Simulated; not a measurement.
H2OSi, SMILES `O[SiH]` (charge 0, multiplicity 3).

Cartesian coordinates (Å):
SMILES: O[SiH]
```xyz
4

O     -0.8724    -0.1179     0.3856
Si     0.6101     0.5782     0.1535
H     -1.4723    -0.1063    -0.3636
H      1.7347    -0.3539    -0.1754
```
Charge 0, spin multiplicity 3.

Frozen-core energies in 6-31g from the program at a geometry from PBE0-D3(BJ)/def2-TZVP; the HF reference has <S^2> = 2.00 and the T1 diagnostic is 0.018.

| level | energy (Ha) | difference from CCSDTQ (mHa) |
|---|---|---|
| HF | -364.81827 | 172.32 |
| MP2 | -364.97479 | 15.79 |
| CCSD | -364.98707 | 3.51 |
| CCSD(T) | -364.98968 | 0.90 |
| CCSDT | -364.99005 | 0.53 |
| CCSDT(Q) | -364.99065 | -0.06 |
| CCSDTQ | -364.99058 | 0.00 |
